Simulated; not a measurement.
`C=C/C=C/C=C/C=C/C=C/C=C` with charge -1. Total charge -1; doublet. Geometry r2SCAN-D4/def2-SVP, that of the neutral singlet; atoms count from 1.

Cartesian coordinates in Å:
```
C -3.630 5.663 0.922
C -3.355 4.350 1.087
C -2.222 3.675 0.510
C -1.951 2.346 0.681
C -0.830 1.671 0.111
C -0.560 0.338 0.284
C 0.560 -0.338 -0.284
C 0.829 -1.671 -0.111
C 1.952 -2.346 -0.681
C 2.222 -3.675 -0.510
C 3.355 -4.350 -1.087
C 3.629 -5.663 -0.923
H -2.980 6.305 0.317
H -4.504 6.128 1.384
H -4.029 3.737 1.700
H -1.540 4.277 -0.106
H -2.637 1.748 1.297
H -0.143 2.267 -0.505
H -1.247 -0.259 0.901
H 1.247 0.259 -0.900
H 0.143 -2.268 0.505
H 2.637 -1.747 -1.296
H 1.539 -4.277 0.105
H 4.030 -3.736 -1.699
H 4.505 -6.128 -1.383
H 2.978 -6.305 -0.319
```

The highest occupied level of the charge -1 doublet lies above zero (up to 0.10 eV). Its loss leaves the charge 0 singlet, which lies 1.15 eV higher (vertical, at PBE0-D4/def2-TZVP), but this difference is unsure: the singlet is doubtful (at the level of its geometry, restricted singlet, unstable towards broken spin symmetry at other levels and untested here).

Question: Estimate the Mulliken populations from the PBE0/def2-TZVP orbitals of the program.

Answer: 
```
atom  charge (e)  spin (α − β)
  C1       -0.36          0.27
  C2       -0.09         -0.09
  C3       -0.13          0.22
  C4       -0.10         -0.04
  C5       -0.14          0.15
  C6       -0.12          0.05
  C7       -0.12          0.05
  C8       -0.14          0.15
  C9       -0.10         -0.04
 C10       -0.13          0.22
 C11       -0.09         -0.09
 C12       -0.36          0.27
 H13        0.08         -0.01
 H14        0.09         -0.02
 H15        0.06          0.00
 H16        0.05         -0.01
 H17        0.06          0.00
 H18        0.05         -0.01
 H19        0.05          0.00
 H20        0.05          0.00
 H21        0.05         -0.01
 H22        0.06          0.00
 H23        0.05         -0.01
 H24        0.06          0.00
 H25        0.09         -0.02
 H26        0.08         -0.01
```
Mulliken values and Mayer orders depend strongly on the basis.

Question: Where does the spin sit?

Answer: Summed by element: C 1.09, H -0.09, of 1 unpaired in all. Largest on single atoms: C1 0.27, C12 0.27, C3 0.22.

Question: And the Mayer bond orders between bonded heavy atoms (over 0.3)?

Answer: C1–C2 1.73 (1.35 Å); C2–C3 1.21 (1.44 Å); C3–C4 1.51 (1.37 Å); C4–C5 1.28 (1.43 Å); C5–C6 1.43 (1.37 Å); C6–C7 1.30 (1.43 Å); C7–C8 1.43 (1.37 Å); C8–C9 1.28 (1.43 Å); C9–C10 1.51 (1.37 Å); C10–C11 1.21 (1.44 Å); C11–C12 1.73 (1.35 Å).
